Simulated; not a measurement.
Reactions of ClH3O3Ti, SMILES `[OH][Ti]([OH])([OH])[Cl]`.

Computed with an electronic-structure code on PBE0-D4/def2-TZVP structures; ΔE is electronic, products minus reactants. CCSD(T)/CBS is the MP2 limit (def2-TZVPP, def2-QZVPP) plus CCSD(T) − MP2 in def2-TZVPP, frozen cores. For Ga, Ge, Ti outer-core shells are correlated without core-valence functions, which leaves a few kJ/mol of doubt a bond. Scalar relativity is left out up to krypton. Each species was taken in one conformer, which may not be the lowest.

**Question.** Order these by ΔE at CCSD(T)/CBS, lowest first. (Best estimate.)
A. `[OH][Ti]([OH])([OH])[Cl]` + `[OH][Ga]([F])[F]` → `[OH][Ti]([OH])([OH])[OH]` + `[F][Ga]([F])[Cl]`
B. `[OH][Ti]([OH])([OH])[Cl]` + `N[SiH2]CBS` → `[NH2][Ti]([OH])([OH])[Cl]` + `O[SiH2]CBS`
C. `[OH][Ti]([OH])([OH])[Cl]` + `[SiH3][AlH][Cl]` → `[OH][Ti]([OH])([Cl])[Cl]` + `[OH][AlH][SiH3]`
D. `[OH][Ti]([OH])([OH])[Cl]` + `[CH3][GeH]([NH2])[SH]` → `[OH][Ti]([OH])([OH])[SH]` + `[CH3][GeH]([NH2])[Cl]`

**Answer.** A (-15.0 kJ/mol), C (-2.0 kJ/mol), B (+10.6 kJ/mol), D (+19.3 kJ/mol).

Largest T1 diagnostic: 0.025, for `[OH][Ti]([OH])([OH])[SH]`.

Wall-clock times of runs on species here: PBE0-D4/def2-TZVP vibrational analysis (10 runs), 33 s to 2.9 min each. They ran on 2 to 4 threads of various AMD EPYC and Arm Neoverse processors (where recorded), plus one NVIDIA H100 GPU for one of the runs. Some shared hosts and GPUs; development build.
